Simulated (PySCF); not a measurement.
A series of related compounds: `C(CC[P@@H+](CC=C)C)#N`, [C₇H₁₃NP]+; SMILES CC#C[P@@H+](C)CCCO, [C₇H₁₄OP]+; `C(#C)[P@@H+](C)CC=C`, [C₆H₁₀P]+; `InChI=1S/C7H15OP/c1-3-6-9(2)7-4-5-8/h3,8H,1,4-7H2,2H3/p+1/t9-/m0/s1`; `C=C([P@H+](CC=C)C)C`, [C₇H₁₄P]+; `C#CC[P@H+](C)CC=C`, [C₇H₁₂P]+; `C[PH+](C)CCCO`, [C₅H₁₄OP]+; `C=CC[P@@H+](C)C[SiH3]`, [C₅H₁₄PSi]+; SMILES C/C=C/[P@@H+](C)CCCO, [C₇H₁₆OP]+.

PySCF 2.14.0 with density-fitted response routines calculation with geometry: GFN2-xTB and PBE0/pcSseg-1 with gauge-including orbitals; fast rotation and ring inversion assumed for equivalent nuclei, relativity neglected, no solvent, single conformer.

δ = σ(ref) − σ, references computed at the same level: H3PO4 for 31P (σ = 318.38 ppm).

**Question.** How does the 31P shift change along the series?

**Answer.** 
| compound | change | δ (ppm) | HOMO–LUMO gap (eV) |
| --- | --- | --- | --- |
| C=CC[P@@H+](C)CCC#N | C3H6OH replaced by C2H4CN | -16.0 | 7.53 |
| CC#C[P@@H+](C)CCCO | allyl replaced by propynyl | -41.9 | 7.25 |
| C#C[P@@H+](C)CC=C | C3H6OH replaced by ethynyl | -45.4 | 6.67 |
| C=CC[P@H+](C)CCCO | base | 2.7 | 7.43 |
| C=CC[P@H+](C)C(=C)C | C3H6OH replaced by isopropenyl | -4.4 | 6.69 |
| C#CC[P@H+](C)CC=C | C3H6OH replaced by propargyl | -9.5 | 7.40 |
| C[PH+](C)CCCO | allyl replaced by CH3 | -20.5 | 9.07 |
| C=CC[P@@H+](C)C[SiH3] | C3H6OH replaced by CH2SiH3 | -12.7 | 7.54 |
| C/C=C/[P@@H+](C)CCCO | allyl replaced by propenyl | -20.1 | 7.17 |

Time and hardware: 9 timed runs behind this (PBE0/pcSseg-1 NMR shielding; inputs of 17 to 25 atoms) took 39 s to 2.3 min of wall time each (median 53 s), on one thread of various Arm Neoverse and Intel Xeon processors (where recorded). Some hosts were shared with other jobs.
